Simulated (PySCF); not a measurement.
```xyz
3
charge -1 multiplicity 1, angstrom
At    0.0000    0.0000    0.0000
Cl    0.0000    0.0000    2.6359
Cl    0.0000    0.0000   -2.6359
```

These are results of PBE0 in PySCF with At def2-TZVPD with ECP60, Cl def2-TZVPD; scalar-relativistic core potentials, no spin–orbit coupling; density-fitted integrals, not measurements.

This geometry of [AtCl2]- is a stationary point at this level.

**Question.** What is the point group?

**Answer.** D∞h.

**Question.** Is it a minimum?

**Answer.** Yes: all harmonic wavenumbers are real.

**Question.** List the harmonic modes with their infrared intensities.

**Answer.** 
```tsv
symmetry	ω (cm⁻¹)	IR (km/mol, summed over degenerate members)
πu	91	11.4
σu+	227	221
σg+	258	0.0
```

**Question.** Give the atomic charges and bond orders.

**Answer.** 
| atom | Mulliken | Löwdin | polar tensor | Mayer order to At1 |
| --- | --- | --- | --- | --- |
| At1 | 0.19 | 0.23 | 0.77 | – |
| Cl2,3 | -0.59 | -0.61 | -0.88 | 0.50 |

**Question.** Give the ideal-gas entropy at 298.15 K and 1 bar by parts.

**Answer.** translation 179.1, rotation 74.8, vibration 45.5, spin 0.0; total 299.4 J/(mol K).

In D∞h the vibrations span πu + σu+ + σg+. The σg+ mode carries no infrared intensity, as symmetry demands. With a centre of inversion only u modes can be infrared active and only g modes Raman active.

Other isomers or separated fragments may lie lower. The lowest empty level of this anion is unbound, so it and the gap depend on the basis. No spin–orbit coupling is included, which matters more the heavier the element.

The PySCF run behind this (3 atoms in its input) took 16 s (wall time) on 4 threads (processor not recorded).
